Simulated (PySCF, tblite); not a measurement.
Isomers of C6H6NO2P, one GFN2-xTB conformer each. Single-point energies are computed at PBE0/pcSseg-1 (PySCF, gas phase, no added dispersion term), electronic only.

| SMILES | GFN2-xTB relative energy (kcal/mol) |
| --- | --- |
| COc1ncpcc1C=O | 14.5 |
| COC(=O)c1cnccp1 | 0.0 |

Conformers: `[CH3:1][O:2][c:3]1[n:4][cH:5][p:6][cH:7][c:8]1[CH:9]=[O:10]` with C1–O2–C3–N4 0°, C7–C8–C9–O10 0°; `[CH3:1][O:2][C:3](=[O:4])[c:5]1[cH:6][n:7][cH:8][cH:9][p:10]1` with C1–O2–C3–O4 0°, O2–C3–C5–C6 180°.

Task: What does PBE0/pcSseg-1 give for the same structures?

Result: 
| SMILES | PBE0/pcSseg-1 E (Eh) | PBE0/pcSseg-1 (kcal/mol) | GFN2-xTB (kcal/mol) | point group |
| --- | --- | --- | --- | --- |
| COC(=O)c1cnccp1 | -778.10678 | 0.0 | 0.0 | Cs |
| COc1ncpcc1C=O | -778.08624 | 12.9 | 14.5 | Cs |

Both levels put the same isomer lowest. As drawn, the lower has a C(=O)–O unit, which the higher lacks.

Task: Which frontier levels, dipoles and rotational constants go with these structures?

Result: 
```json
{"SMILES": "COC(=O)c1cnccp1", "HOMO (eV, PBE0/pcSseg-1)": "-7.59", "LUMO (eV)": "-2.59", "dipole (D)": "2.83", "A, B, C (MHz)": "2644, 821.8, 629.4"}
{"SMILES": "COc1ncpcc1C=O", "HOMO (eV, PBE0/pcSseg-1)": "-7.20", "LUMO (eV)": "-2.46", "dipole (D)": "3.57", "A, B, C (MHz)": "1343, 1183, 631.3"}
```

Task: What happens when harmonic zero-point energies from GFN2-xTB frequencies are added?

Result: 
| SMILES | ZPE (kcal/mol) | electronic (kcal/mol) | with ZPE (kcal/mol) |
| --- | --- | --- | --- |
| COC(=O)c1cnccp1 | 69.2 | 0.0 | 0.0 |
| COc1ncpcc1C=O | 68.7 | 12.9 | 12.4 |

The zero-point energies span 0.5 kcal/mol. The order is unchanged.

Task: As an exercise, what shares would exp(−E/RT) give at 2000 K from these electronic energies alone (no entropy, no degeneracies)?

Result: RT = 3.974 kcal/mol: COC(=O)c1cnccp1 96.2 %, COc1ncpcc1C=O 3.8 %.

Of two of the runs behind this (PBE0/pcSseg-1 NMR shielding; inputs of 16 atoms), the shorter needed 1.8 min of wall time and the longer 2.1 min, on one thread (processor not recorded).
